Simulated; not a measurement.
Pd4+, 42 electrons, occupied as [Kr] 4d6.

All-electron calculation, scalar-relativistic Kohn-Sham, PBE, spin-polarised, spherical densities, finite nucleus; open shells are filled with parallel spins first (spin-orbit coupling, left out, can overturn this in heavy ions); Fermi nuclear charge, rms radius 4.5318 fm. Program: a radial shooting solver on a logarithmic mesh with Libxc functionals.

Energy parts (eV):
| part | energy |
|---|---|
| total | -137192.938 |
| kinetic | 142306.469 |
| electron-nucleus | -329059.223 |
| Hartree | 53425.537 |
| exchange-correlation | -3865.721 |

Orbitals (lengths in bohr, moments of r in powers of bohr; r(90%) holds 90 % of the orbital's charge):
orbital  occ.  eigenvalue (eV)      <r^4>  r(90%)  <1/r>
1s down     1        -24224.75  4.883e-06  0.0571  48.23
1s up       1        -24224.75  4.883e-06  0.0571  48.23
2s up       1        -3588.592  0.0008750   0.214  10.94
2s down     1        -3587.766  0.0008748   0.214  10.94
2p up       3        -3223.531  0.0006271   0.196  10.58
2p down     3        -3222.908  0.0006269   0.196  10.58
3s up       1        -695.8036    0.04159   0.559  3.828
3s down     1        -695.3965    0.04150   0.559  3.828
3p up       3        -575.8636    0.04473   0.570  3.647
3p down     3        -575.3954    0.04460   0.570  3.646
3d up       5        -385.5184    0.04382   0.567  3.420
3d down     5        -384.7774    0.04359   0.566  3.420
4s up       1        -144.5319      1.435    1.35  1.473
4s down     1        -141.0724      1.427    1.35  1.480
4p up       3        -109.6429      2.095    1.49  1.334
4p down     3        -106.0520      2.102    1.49  1.339
4d up       5         -58.7343      5.547    1.90  1.057
4d down     1         -55.1889      5.923    1.93  1.051

The highest occupied level is 4d down at -55.189 eV. The spin density at the nucleus is -3.877 e/bohr^3 (1s -0.075, 2s -1.672, 3s 0.652, 4s -2.782).

Cost: the run behind this took 0.23 s (wall time) on one thread (processor not recorded).
